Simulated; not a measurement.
All-electron atom: the calcium ion Ca4+ in [Ne] 3s2 3p4 (the NIST ground configuration). Calculated with a radial shooting solver on a logarithmic mesh with Libxc functionals: scalar-relativistic Kohn-Sham, SCAN, spin-unpolarised, spherical densities, finite nucleus; meta-GGA in the generalised Kohn-Sham scheme; Fermi nuclear charge, rms radius 3.4776 fm.

Local quantities along the radius. ELF = 1/(1 + alpha^2) is the electron localisation function; alpha = (tau - tau_W)/tau_unif compares the Pauli kinetic energy density with that of the uniform gas. tau is taken from the large components.

r (bohr),ELF,alpha
0.003672,1.000,0.01338
0.004207,1.000,0.01367
0.004781,1.000,0.01401
0.005434,1.000,0.01444
0.006176,1.000,0.01496
0.007019,1.000,0.01561
0.007978,1.000,0.01639
0.009067,1.000,0.01735
0.01031,1.000,0.01853
0.01181,1.000,0.02008
0.01342,1.000,0.02192
0.01525,0.999,0.02422
0.01733,0.999,0.02715
0.0197,0.999,0.03092
0.02239,0.999,0.03587
0.02545,0.998,0.04247
0.02892,0.997,0.05147
0.03314,0.996,0.06495
0.03766,0.993,0.08329
0.0428,0.988,0.1103
0.04865,0.978,0.1509
0.05529,0.956,0.2139
0.06284,0.911,0.3128
0.07142,0.820,0.4684
0.08118,0.667,0.7061
0.093,0.464,1.075
0.1057,0.324,1.444
0.1201,0.257,1.700
0.1365,0.265,1.666
0.1552,0.346,1.374
0.1764,0.486,1.028
0.2005,0.647,0.7382
0.2278,0.762,0.5590
0.261,0.830,0.4533
0.2967,0.855,0.4114
0.3372,0.849,0.4209
0.3832,0.797,0.5052
0.4356,0.641,0.7478
0.495,0.352,1.357
0.5626,0.144,2.442
0.6395,0.105,2.914
0.7326,0.223,1.864
0.8327,0.512,0.9756
0.9464,0.776,0.5377
1.076,0.859,0.4059
1.222,0.872,0.3829
1.389,0.847,0.4243
1.579,0.780,0.5318
1.795,0.643,0.7456
2.056,0.404,1.216
2.337,0.175,2.174
2.656,0.048,4.453
3.019,0.009,10.47
3.431,0.001,28.69
3.9,0.000,93.34

On this mesh the ELF has minima near r = 0.12, 0.64 bohr, which separate the shells, and maxima near 0.30 (0.86), 1.2 (0.87).

The run behind this took 0.08 s (wall time) on one thread of Arm Neoverse V2. The host was shared with other jobs, which can slow a run.
